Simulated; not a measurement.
Reaction (formal hydrolysis of the Si–N bond): `CN[SiH](S)Cl` + H₂O → `O[SiH](S)Cl` + CH₃NH₂

Isolated molecules relaxed with PBE0-D4/def2-TZVP; ΔE leaves out vibrations. CBS: MP2 limit from def2 TZ/QZ plus the TZ coupled-cluster correction, frozen cores. This one scheme is used for every species. Functionals use def2-TZVPP. B3LYP here is the variant with VWN-RPA as its local correlation; programs differ in this. Each species was taken in one conformer, which may not be the lowest.

`CN[SiH](S)Cl`:

Z-matrix (Å, degrees):
```
C
N 1 1.450
H 1 1.093 2 110.9
H 1 1.095 2 112.6 3 121.8
H 1 1.091 2 109.4 3 -118.4
Si 2 1.691 1 126.2 3 142.8
H 2 1.008 1 114.1 3 -57.6
Cl 6 2.072 2 115.4 1 63.8
S 6 2.127 2 107.2 1 -55.2
H 6 1.477 2 107.0 1 -178.7
H 9 1.343 6 94.5 2 150.3
```

H₂O:

```xyz
3

O    -0.146   -0.159    0.324
H     0.181   -0.615   -0.454
H    -0.035    0.774    0.131
```

`O[SiH](S)Cl`:

Z-matrix (Å, degrees):
```
Si
S 1 2.127
Cl 1 2.054 2 108.5
O 1 1.628 2 108.5 3 -122.4
H 1 1.471 2 114.2 3 119.7
H 2 1.343 1 93.9 3 -32.2
H 4 0.960 1 118.1 2 53.6
```

CH₃NH₂:

Z-matrix (Å, degrees):
```
C
N 1 1.453
H 1 1.092 2 109.4
H 1 1.100 2 115.4 3 -121.6
H 1 1.092 2 109.4 3 116.8
H 2 1.012 1 110.6 3 62.6
H 2 1.012 1 110.6 3 -179.3
```

```tsv
level	ΔE (kJ/mol)	difference from CCSD(T)/CBS
PBE-D4	-30.3	0.2
PBE0-D4	-30.4	0.1
B3LYP-D4	-32.8	-2.3
ωB97X-V	-35.1	-4.6
PBE	-36.6	-6.1
PBE0	-36.2	-5.7
HF/def2-TZVPP	-48.3	-17.8
HF/def2-QZVPP	-48.3	-17.8
SCS-MP2/def2-QZVPP	-33.1	-2.6
HF/CBS(def2)	-48.3	-17.8
CCSD(T)/CBS	-30.5	0
```

Largest T1 diagnostic among the species: 0.011.

In def2-TZVPP, CCSD(T) changes the Hartree–Fock value by +14.9 kJ/mol (the triples alone add +2.0 kJ/mol) and MP2 changes it by +17.8 kJ/mol. The D4 term adds +10.0 kJ/mol with B3LYP and +5.8 kJ/mol with PBE0; it sums over pairs of atoms, weighted by their polarisabilities, and B3LYP, whose exchange is more repulsive, gets the larger term.

CCSD(T)/CBS has its own doubt, a few kJ/mol and more with outer-core shells, so smaller differences from it don't rank the levels.

Wall-clock times of runs on species here (3 to 11 atoms): CCSD(T)/def2-QZVPP single point, 1.4 s on 2 threads; PBE0-D4/def2-TZVPP single point (4 runs), 0.2 to 4.2 s each on 2 to 4 threads; B3LYP-D4/def2-TZVPP single point (4 runs), 0.25 to 6.5 s each on 2 to 4 threads; MP2/def2-QZVPP single point (3 runs), 4.9 to 26 s each on 2 to 4 threads; PBE0-D4/def2-TZVP relaxation (4 runs), 0.8 to 45 s each on 2 to 4 threads; CCSD(T)/def2-TZVPP single point (4 runs), 0.3 s to 3.5 min each on 2 to 4 threads. The processor was Arm Neoverse V1 (where recorded). Some hosts were shared with other jobs. The program was a development build.
